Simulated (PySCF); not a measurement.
## A survey of 15N NMR shifts

Calculated, not measured (PySCF 2.14): GFN2-xTB geometry, GIAO PBE0/pcSseg-1 shieldings. One computed conformer, no solvent model, non-relativistic Hamiltonian, averaged over atoms made equivalent by symmetry, fast rotation or ring inversion.

Shieldings were converted by a linear fit to measured shifts: 15N: δ = -148.07 − 0.921σ (rms 6.3 ppm, 71 shifts vs CH3NO2, solution or neat liquid). Occasional misses reach two or three times the rms, and more in compound classes unlike the fitted ones.

Problem. Give the 15N shifts of `[H]/N=C\c1ccc(C(F)F)o1`, `N#C[C@@]12CC[C@H](F)[C@@H]1C2`, `[H]/N=C\[C@@H]1CC=NCC1`, `[H]/N=C\[C@@]12C[C@@H]1[C@@H]2CN`, `CC#C[C@H](N)/C=N/C`, `CCc1cnn(C)c1`, `CCc1ccn(C)n1`.

Solution. 
```tsv
compound	environment	δ (ppm)
[H]/N=C\c1ccc(C(F)F)o1	imine nitrogen	-73.6
N#C[C@@]12CC[C@H](F)[C@@H]1C2	nitrile nitrogen	-123.5
[H]/[N:1]=[CH:2]\[C@@H:3]1[CH2:4][CH:5]=[N:6][CH2:7][CH2:8]1	N6: imine nitrogen	-45.1
[H]/[N:1]=[CH:2]\[C@@H:3]1[CH2:4][CH:5]=[N:6][CH2:7][CH2:8]1	N1: imine nitrogen	-76.4
[H]/[N:2]=[CH:3]\[C@@:4]12[CH2:5][C@@H:6]1[C@@H:7]2[CH2:8][NH2:9]	N2: imine nitrogen	-68.1
[H]/[N:2]=[CH:3]\[C@@:4]12[CH2:5][C@@H:6]1[C@@H:7]2[CH2:8][NH2:9]	N9: amine nitrogen	-359.6
[CH3:1][C:2]#[C:3][C@H:4]([NH2:5])/[CH:6]=[N:7]/[CH3:8]	N7: imine nitrogen	-63.9
[CH3:1][C:2]#[C:3][C@H:4]([NH2:5])/[CH:6]=[N:7]/[CH3:8]	N5: amine nitrogen	-354.8
[CH3:1][CH2:2][c:3]1[cH:4][n:5][n:6]([CH3:7])[cH:8]1	N5: pyridine-type nitrogen of an azole	-68.1
[CH3:1][CH2:2][c:3]1[cH:4][n:5][n:6]([CH3:7])[cH:8]1	N6: pyrrole-type ring nitrogen	-188.8
[CH3:1][CH2:2][c:3]1[cH:4][cH:5][n:6]([CH3:7])[n:8]1	N8: pyridine-type nitrogen of an azole	-80.4
[CH3:1][CH2:2][c:3]1[cH:4][cH:5][n:6]([CH3:7])[n:8]1	N6: pyrrole-type ring nitrogen	-192.0
```

Cost: 7 timed runs behind this (PBE0/pcSseg-1 NMR shielding; inputs of 15 to 18 atoms) took 21 to 48 s of wall time each (median 25 s), on one thread of various AMD EPYC, Arm Neoverse and Intel Xeon processors. The hosts were shared with other jobs.
